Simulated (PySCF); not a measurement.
**Vertical ionisation from total energies**

System: C4H12Al2F2, the fluorine-bridged dimer Al2(μ-F)2(CH3)4, singlet, at a GFN2-xTB geometry (such geometries of metal compounds can be far from the true shape). Level: B3LYP/STO-3G (PySCF). Sums are taken with unrounded values, so a last digit can differ.

Total energies at one geometry, open shells unrestricted:

| state | E (Eh) |
|---|---|
| charge +0, multiplicity 1 | -833.86780 |
| charge +1, multiplicity 2 | -833.61206 |

The neutral's highest filled level lies at -4.76 eV.

Question: Work out the vertical ionisation energy and compare with the orbital energy.

Answer: IP = E(+1) - E(0) = 0.25574 Eh × 27.2114 eV/Eh = 6.96 eV. The orbital estimate -ε(HOMO) = 4.76 eV lies 2.20 eV below this method's own energy difference; for the exact functional the two agree, and approximate functionals with little or no exact exchange put the level too high. All are values of this method in this basis, for the states on which the SCF converged; none is measured.
